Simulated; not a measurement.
CH$_{6}$Cl$_{3}$Si$_{2}$, doublet: a relaxation.

The input file, in.yaml:

```yaml
crystal:
  periodic: [false, false, false]
  atoms:
    - {symbol: H, position_ang: [0.263646, -0.247009, 0.525719]}
    - {symbol: C, position_ang: [0.050237, -1.152743, 0.054898]}
    - {symbol: Si, position_ang: [-0.687921, -0.706851, -1.643491]}
    - {symbol: Si, position_ang: [0.595453, 1.346930, 1.446091]}
    - {symbol: Cl, position_ang: [2.405795, 1.331605, 2.405556]}
    - {symbol: Cl, position_ang: [-0.883175, 1.710942, 2.818284]}
    - {symbol: Cl, position_ang: [0.595704, 2.865265, 0.065527]}
    - {symbol: H, position_ang: [0.979557, -1.770237, -0.048647]}
    - {symbol: H, position_ang: [-0.657717, -1.762105, 0.663960]}
    - {symbol: H, position_ang: [0.360753, -0.005039, -2.427697]}
    - {symbol: H, position_ang: [-1.815667, 0.226663, -1.385973]}
    - {symbol: H, position_ang: [-1.206566, -1.837422, -2.474427]}
basis:
  gaussian: {orbitals: def2-TZVP}
magnetization: {spin_polarized: true, initial_magnetization: 1}
hamiltonian: {xc: pbe0, dispersion: d4}
relax: {f_tol: 0.005, max_steps: 200}
```

Run by:

```bash
dft run in.yaml --threads 4 --pin off --events-out ev --progress --plain --max-ram 66560MiB --backend cuda --devices 0, --max-vram 37GiB
```

Output of the program:

```
Functional definition: PBE0
  name "PBE0"
  cite "Adamo & Barone, J. Chem. Phys. 110, 6158 (1999) doi:10.1063/1.478522"
  cite "Perdew, Burke & Ernzerhof, Phys. Rev. Lett. 77, 3865 (1996) doi:10.1103/PhysRevLett.77.3865"
  parent pbe
  parameter a = 0.25
  parameter kappa = 0.804
  parameter beta = 0.06672455060314922
  exchange = (1 - a)*pbe_x(kappa = kappa, mu = beta*pi^2/3) + a*exact_x
  correlation = pbe_c(beta = beta)
1784 factors; their error is unknown
mean field evaluation 1: about -54436.0710 eV, gradient 3.5e1 eV
mean field evaluation 2: about -54432.6053 eV, gradient 4.1e1 eV
mean field evaluation 4: about -54441.8198 eV, gradient 1.7e0 eV
mean field evaluation 8: about -54441.8325 eV, gradient 1.7e-1 eV
mean field evaluation 16: about -54442.0067 eV, gradient 4.1e-4 eV
mean field -54442.00673065 eV, -2000.7068452339 hartree, gradient 1.7e-5 eV, S^2 0.752973; 0 other end points of the search recorded, 0 dependent functions left out
the calculation of the forces begins
reference -54442.00677056 eV, -2000.7068467005 hartree; 46, 45 occupied and 206, 207 virtual orbitals, 1784 factors
relax step   1: F+E_penalty+E_count = -54442.36121309 eV  Δ(F+E_penalty+E_count) = +0.000e0 eV  max|allowed force component| = 4.214e0 eV/Å  Δτ_max = 0.0000 Å  (33 SCF iters, accepted)
relax step   2: F+E_penalty+E_count = -54442.78986810 eV  Δ(F+E_penalty+E_count) = -4.287e-1 eV  max|allowed force component| = 6.172e-1 eV/Å  Δτ_max = 0.1922 Å  (33 SCF iters, accepted)
relax step   3: F+E_penalty+E_count = -54442.91426076 eV  Δ(F+E_penalty+E_count) = -1.244e-1 eV  max|allowed force component| = 4.517e-1 eV/Å  Δτ_max = 0.1940 Å  (35 SCF iters, accepted)
relax step   4: F+E_penalty+E_count = -54442.96440740 eV  Δ(F+E_penalty+E_count) = -5.015e-2 eV  max|allowed force component| = 4.118e-1 eV/Å  Δτ_max = 0.1929 Å  (34 SCF iters, accepted)
relax step   5: F+E_penalty+E_count = -54442.96777521 eV  Δ(F+E_penalty+E_count) = -3.368e-3 eV  max|allowed force component| = 4.975e-1 eV/Å  Δτ_max = 0.1948 Å  (32 SCF iters, accepted)
relax step   6: F+E_penalty+E_count = -54442.98116950 eV  Δ(F+E_penalty+E_count) = -1.339e-2 eV  max|allowed force component| = 1.377e-1 eV/Å  Δτ_max = 0.0851 Å  (34 SCF iters, accepted)
relax step   7: F+E_penalty+E_count = -54442.98573006 eV  Δ(F+E_penalty+E_count) = -4.561e-3 eV  max|allowed force component| = 7.144e-2 eV/Å  Δτ_max = 0.0949 Å  (34 SCF iters, accepted)
relax step   8: F+E_penalty+E_count = -54442.99286010 eV  Δ(F+E_penalty+E_count) = -7.130e-3 eV  max|allowed force component| = 1.176e-1 eV/Å  Δτ_max = 0.1956 Å  (33 SCF iters, accepted)
relax step   9: F+E_penalty+E_count = -54442.99435503 eV  Δ(F+E_penalty+E_count) = -1.495e-3 eV  max|allowed force component| = 2.575e-1 eV/Å  Δτ_max = 0.1960 Å  (33 SCF iters, accepted)
relax step  10: F+E_penalty+E_count = -54442.99868721 eV  Δ(F+E_penalty+E_count) = -4.332e-3 eV  max|allowed force component| = 1.276e-1 eV/Å  Δτ_max = 0.0289 Å  (33 SCF iters, accepted)
relax step  11: F+E_penalty+E_count = -54443.00068706 eV  Δ(F+E_penalty+E_count) = -2.000e-3 eV  max|allowed force component| = 3.785e-2 eV/Å  Δτ_max = 0.0342 Å  (33 SCF iters, accepted)
relax step  12: F+E_penalty+E_count = -54443.00143746 eV  Δ(F+E_penalty+E_count) = -7.504e-4 eV  max|allowed force component| = 6.748e-2 eV/Å  Δτ_max = 0.0821 Å  (33 SCF iters, accepted)
relax step  13: F+E_penalty+E_count = -54443.00122144 eV  Δ(F+E_penalty+E_count) = +2.160e-4 eV  max|allowed force component| = 9.921e-2 eV/Å  Δτ_max = 0.0245 Å  (33 SCF iters, rejected (line search))
relax step  14: F+E_penalty+E_count = -54443.00197275 eV  Δ(F+E_penalty+E_count) = -5.353e-4 eV  max|allowed force component| = 7.303e-3 eV/Å  Δτ_max = 0.0119 Å  (34 SCF iters, accepted)
relax step  15: F+E_penalty+E_count = -54443.00211035 eV  Δ(F+E_penalty+E_count) = -1.376e-4 eV  max|allowed force component| = 1.348e-2 eV/Å  Δτ_max = 0.0176 Å  (34 SCF iters, accepted)
relax step  16: F+E_penalty+E_count = -54443.00235997 eV  Δ(F+E_penalty+E_count) = -2.496e-4 eV  max|allowed force component| = 3.100e-2 eV/Å  Δτ_max = 0.0440 Å  (33 SCF iters, accepted)
[...]
relax step  49: F+E_penalty+E_count = -54443.03175512 eV  Δ(F+E_penalty+E_count) = -3.184e-5 eV  max|allowed force component| = 2.134e-2 eV/Å  Δτ_max = 0.0252 Å  (33 SCF iters, accepted)
relax step  50: F+E_penalty+E_count = -54443.03183468 eV  Δ(F+E_penalty+E_count) = -7.955e-5 eV  max|allowed force component| = 1.693e-2 eV/Å  Δτ_max = 0.0067 Å  (27 SCF iters, accepted)
relax step  51: F+E_penalty+E_count = -54443.03190085 eV  Δ(F+E_penalty+E_count) = -6.617e-5 eV  max|allowed force component| = 1.156e-2 eV/Å  Δτ_max = 0.0219 Å  (32 SCF iters, accepted)
relax step  52: F+E_penalty+E_count = -54443.03197173 eV  Δ(F+E_penalty+E_count) = -7.088e-5 eV  max|allowed force component| = 1.360e-2 eV/Å  Δτ_max = 0.0202 Å  (32 SCF iters, accepted)
relax step  53: F+E_penalty+E_count = -54443.03203229 eV  Δ(F+E_penalty+E_count) = -6.056e-5 eV  max|allowed force component| = 2.404e-2 eV/Å  Δτ_max = 0.0372 Å  (32 SCF iters, accepted)
relax step  54: F+E_penalty+E_count = -54443.03207426 eV  Δ(F+E_penalty+E_count) = -4.198e-5 eV  max|allowed force component| = 2.957e-2 eV/Å  Δτ_max = 0.0239 Å  (32 SCF iters, accepted)
relax step  55: F+E_penalty+E_count = -54443.03214450 eV  Δ(F+E_penalty+E_count) = -7.023e-5 eV  max|allowed force component| = 3.059e-2 eV/Å  Δτ_max = 0.0283 Å  (32 SCF iters, accepted)
relax step  56: F+E_penalty+E_count = -54443.03223501 eV  Δ(F+E_penalty+E_count) = -9.051e-5 eV  max|allowed force component| = 2.452e-2 eV/Å  Δτ_max = 0.0373 Å  (32 SCF iters, accepted)
relax step  57: F+E_penalty+E_count = -54443.03226912 eV  Δ(F+E_penalty+E_count) = -3.411e-5 eV  max|allowed force component| = 3.512e-2 eV/Å  Δτ_max = 0.0486 Å  (33 SCF iters, accepted)
relax step  58: F+E_penalty+E_count = -54443.03231424 eV  Δ(F+E_penalty+E_count) = -4.512e-5 eV  max|allowed force component| = 3.766e-2 eV/Å  Δτ_max = 0.0200 Å  (34 SCF iters, accepted)
relax step  59: F+E_penalty+E_count = -54443.03242927 eV  Δ(F+E_penalty+E_count) = -1.150e-4 eV  max|allowed force component| = 2.493e-2 eV/Å  Δτ_max = 0.0054 Å  (27 SCF iters, accepted)
relax step  60: F+E_penalty+E_count = -54443.03253237 eV  Δ(F+E_penalty+E_count) = -1.031e-4 eV  max|allowed force component| = 9.091e-3 eV/Å  Δτ_max = 0.0106 Å  (27 SCF iters, accepted)
relax step  61: F+E_penalty+E_count = -54443.03264654 eV  Δ(F+E_penalty+E_count) = -1.142e-4 eV  max|allowed force component| = 4.309e-3 eV/Å  Δτ_max = 0.0390 Å  (32 SCF iters, accepted)
relax step  62: F+E_penalty+E_count = -54443.03011594 eV  Δ(F+E_penalty+E_count) = +2.531e-3 eV  max|allowed force component| = 1.566e-1 eV/Å  Δτ_max = 0.1955 Å  (32 SCF iters, rejected (line search))
relax step  63: F+E_penalty+E_count = -54443.03270119 eV  Δ(F+E_penalty+E_count) = -5.465e-5 eV  max|allowed force component| = 3.868e-2 eV/Å  Δτ_max = 0.0960 Å  (31 SCF iters, accepted)
relax step  64: F+E_penalty+E_count = -54443.03286515 eV  Δ(F+E_penalty+E_count) = -1.640e-4 eV  max|allowed force component| = 1.241e-2 eV/Å  Δτ_max = 0.0078 Å  (28 SCF iters, accepted)
relax step  65: F+E_penalty+E_count = -54443.03293729 eV  Δ(F+E_penalty+E_count) = -7.214e-5 eV  max|allowed force component| = 9.068e-3 eV/Å  Δτ_max = 0.0255 Å  (32 SCF iters, accepted)
relax step  66: F+E_penalty+E_count = -54443.03183779 eV  Δ(F+E_penalty+E_count) = +1.099e-3 eV  max|allowed force component| = 1.038e-1 eV/Å  Δτ_max = 0.1543 Å  (32 SCF iters, rejected (line search))
relax step  67: F+E_penalty+E_count = -54443.03301417 eV  Δ(F+E_penalty+E_count) = -7.688e-5 eV  max|allowed force component| = 2.335e-2 eV/Å  Δτ_max = 0.0750 Å  (31 SCF iters, accepted)
relax step  68: F+E_penalty+E_count = -54443.03242016 eV  Δ(F+E_penalty+E_count) = +5.940e-4 eV  max|allowed force component| = 6.903e-2 eV/Å  Δτ_max = 0.0488 Å  (32 SCF iters, rejected (line search))
relax step  69: F+E_penalty+E_count = -54443.03312296 eV  Δ(F+E_penalty+E_count) = -1.088e-4 eV  max|allowed force component| = 8.238e-3 eV/Å  Δτ_max = 0.0032 Å  (28 SCF iters, accepted)
relax step  70: F+E_penalty+E_count = -54443.03312452 eV  Δ(F+E_penalty+E_count) = -1.564e-6 eV  max|allowed force component| = 8.076e-3 eV/Å  Δτ_max = 0.0009 Å  (22 SCF iters, accepted)
relax step  71: F+E_penalty+E_count = -54443.03316547 eV  Δ(F+E_penalty+E_count) = -4.095e-5 eV  max|allowed force component| = 1.025e-2 eV/Å  Δτ_max = 0.0237 Å  (33 SCF iters, accepted)
relax step  72: F+E_penalty+E_count = -54443.03320621 eV  Δ(F+E_penalty+E_count) = -4.074e-5 eV  max|allowed force component| = 1.333e-2 eV/Å  Δτ_max = 0.0299 Å  (32 SCF iters, accepted)
relax step  73: F+E_penalty+E_count = -54443.03323695 eV  Δ(F+E_penalty+E_count) = -3.074e-5 eV  max|allowed force component| = 1.099e-2 eV/Å  Δτ_max = 0.0167 Å  (33 SCF iters, accepted)
relax step  74: F+E_penalty+E_count = -54443.03327176 eV  Δ(F+E_penalty+E_count) = -3.482e-5 eV  max|allowed force component| = 4.795e-3 eV/Å  Δτ_max = 0.0268 Å  (33 SCF iters, accepted)
relax step  75: F+E_penalty+E_count = -54443.03318009 eV  Δ(F+E_penalty+E_count) = +9.167e-5 eV  max|allowed force component| = 2.982e-2 eV/Å  Δτ_max = 0.0569 Å  (32 SCF iters, rejected (line search))
relax step  76: F+E_penalty+E_count = -54443.03326255 eV  Δ(F+E_penalty+E_count) = +9.217e-6 eV  max|allowed force component| = 1.150e-2 eV/Å  Δτ_max = 0.0278 Å  (32 SCF iters, rejected (line search))
relax step  77: F+E_penalty+E_count = -54443.03328369 eV  Δ(F+E_penalty+E_count) = -1.193e-5 eV  max|allowed force component| = 4.962e-3 eV/Å  Δτ_max = 0.0137 Å  (33 SCF iters, accepted)
relax step  78: F+E_penalty+E_count = -54443.03328974 eV  Δ(F+E_penalty+E_count) = -6.046e-6 eV  max|allowed force component| = 1.071e-3 eV/Å  Δτ_max = 0.0089 Å  (28 SCF iters, accepted)
Total energy: -54443.03332990 eV, -2000.7445720604 hartree
Atom 0 at     1.201863    -0.891964    -0.290186 Å, force    -0.000139    -0.000129     0.000063 eV/Å
Atom 1 at     0.240790    -1.409908    -0.327833 Å, force    -0.000889     0.001071    -0.000511 eV/Å
Atom 2 at    -0.879431    -0.639954    -1.615020 Å, force    -0.000164    -0.000513    -0.000618 eV/Å
Atom 3 at     0.897092     1.544564     2.078891 Å, force    -0.000036    -0.000069    -0.000184 eV/Å
Atom 4 at     1.523384     2.761159     3.595118 Å, force    -0.000047     0.000147     0.000060 eV/Å
Atom 5 at    -1.142783     1.433802     2.098185 Å, force    -0.000007    -0.000090     0.000104 eV/Å
Atom 6 at     1.522753     2.312731     0.292165 Å, force     0.000006     0.000034    -0.000005 eV/Å
Atom 7 at     0.432915    -2.459359    -0.561913 Å, force     0.000187    -0.000193    -0.000029 eV/Å
Atom 8 at    -0.217594    -1.364254     0.662698 Å, force     0.000157    -0.000174    -0.000303 eV/Å
Atom 9 at    -0.249680    -0.713551    -2.961349 Å, force    -0.000412    -0.000142     0.001033 eV/Å
Atom 10 at    -1.149229     0.787996    -1.302332 Å, force     0.000578    -0.000391     0.000280 eV/Å
Atom 11 at    -2.179981    -1.361263    -1.668624 Å, force     0.000765     0.000448     0.000111 eV/Å
Dipole moment:     0.134184    -0.154815     0.123723 e Å

[the SCF lines of later steps are left out]
```

The lines “mean field evaluation” count trial sets of orbitals through the whole run, from several starts and some on an approximate energy, so they need not fall steadily or lie above the final value.

Time: 2.4 min of wall clock on 4 CPU threads of an AMD EPYC 7R13 and a share of one NVIDIA H100; the host was shared. Peak host memory: 1 GiB.
